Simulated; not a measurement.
Co II, configuration [Ar] 3d8 (the NIST ground configuration). Calculated with a radial shooting solver on a logarithmic mesh with Libxc functionals: Dirac Kohn-Sham, HCTH/407, spin-unpolarised, spherical densities, point nucleus; open shells are shared between the two j in proportion to 2j + 1.

Spin-orbit splittings of the eigenvalues, e(l+1/2) - e(l-1/2), with zeta = 2 splitting/(2l+1) and mean radii in bohr:

shell  occ.  splitting (eV)  zeta (eV)  <r> j=l-1/2  <r> j=l+1/2
2p        6           14.85      9.898       0.2226       0.2257
3p        6           1.823      1.215       0.8153       0.8253
3d        8          0.1803    0.07212        1.120        1.129
4p        0         0.06910    0.04607        3.571        3.600

Run time: the run behind this took 0.2 s of wall time on one thread (processor not recorded).
